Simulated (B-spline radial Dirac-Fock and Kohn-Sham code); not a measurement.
Pa²⁺: non-radiative channels of the L2 vacancy

System: the Pa²⁺ ion in the configuration 1s2 2s2 2p6 3s2 3p6 3d10 4s2 4p6 4d10 4f14 5s2 5p6 5d10 5f2 6s2 6p6 6d1.

Method: one-electron (LDA, Dirac) transition rates at Dirac-Fock energies. Computed with an atomic code on a B-spline grid. Kinetic energies are configuration averages from the vacuum level; the two-hole energies are estimated from single-hole states.

```
transition  kinetic energy (eV)  width (meV)  share (%)
   L2-L3N2               2278.6          244        6.2
   L2-L3N3               2502.7         54.5        1.4
   L2-L3N4               2761.3          275        7.0
   L2-L3N5               2804.2         68.0        1.7
   L2-L3O2               3289.6         53.1        1.3
   L2-L3O4               3441.7         51.1        1.3
   L2-M1M2               9831.3          137        3.5
   L2-M2M2              10170.8          134        3.4
   L2-M2M3              11016.6          338        8.6
   L2-M2M4              11587.2          155        3.9
   L2-M2M5              11744.6          230        5.8
   L2-M3M4              12414.2          186        4.7
   L2-M4M4              12974.0          136        3.4
   L2-M4M5              13141.0          552       14.0
   L2-M2N2              14007.6         57.3        1.5
   L2-M2N3              14226.2         84.8        2.1
   L2-M2N4              14486.1         37.5        1.0
   L2-M2N5              14526.9         55.6        1.4
   L2-M3N2              14835.7         57.2        1.5
   L2-M3N4              15316.7         37.5        1.0
   L2-M4N3              15626.6         43.5        1.1
   L2-M4N4              15887.7         54.4        1.4
   L2-M4N5              15927.0          122        3.1
   L2-M5N4              16053.1         89.6        2.3
```

The listed channels hold 82 % of the non-radiative rate. Summed by principal shells, of 3.95 eV in all: LMM 49.4 %, LMN 21.3 %, LLN 17.6 %, LMO 4.2 %, LLO 3.5 %, LNN 2.2 %.
